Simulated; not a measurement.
Consider the formal exchange of groups at the Si–C bond: `C=C[SiH2]O` + `[AlH2][O]C=S` → `O[SiH2][O][AlH2]` + `C=CC=S`.

Program: an electronic-structure code. Geometries: PBE0-D4/def2-TZVP. ΔE: electronic, gas phase. CCSD(T)/CBS adds triple-zeta CCSD(T) − MP2 to the extrapolated MP2 energy (def2 sets, frozen cores). DFT in def2-TZVPP. B3LYP here is the variant with VWN-RPA as its local correlation; programs differ in this. Each species was taken in one conformer, which may not be the lowest.

(1) Is it downhill or uphill in electronic energy at CCSD(T)/CBS, and by how much? (An estimate is asked.)

(2) What do these levels give: revPBE-D4, PBE0-D4, B3LYP-D4, r2SCANh-D4, PBE, revPBE, BLYP, r2SCAN, r2SCANh, LC-ωPBE, CCSD/def2-TZVPP, CCSD(T)/def2-TZVPP? (Estimate.)

Largest T1 diagnostic among the species: 0.018.

Answers

(1) The calculation gave: Downhill: ΔE = -40.0 kcal/mol.

(2) The calculation gave: revPBE-D4 -34.3, PBE0-D4 -36.5, B3LYP-D4 -38.3, r2SCANh-D4 -38.4, PBE -34.9, revPBE -34.6, BLYP -37.2, r2SCAN -38.0, r2SCANh -38.4, LC-ωPBE -36.3, CCSD/def2-TZVPP -39.9, CCSD(T)/def2-TZVPP -39.5 kcal/mol.

At CCSD(T), def2-SVP lies +3.8 kcal/mol from the extrapolated value and def2-TZVPP +0.5 kcal/mol. From BLYP to BHLYP (50 % exact exchange), in def2-TZVPP and without D4, ΔE moves by −3.3 kcal/mol.

Wall-clock times of runs on species here (7 to 10 atoms): revPBE-D4/def2-TZVPP single point (4 runs), 0.8 to 4.1 s each; PBE0-D4/def2-TZVP vibrational analysis (4 runs), 33 s to 4 min each. They ran on 2 threads of AMD EPYC 9R45 or Arm Neoverse V1 (where recorded). Some hosts were shared, so the times are rough. The program was a development build.
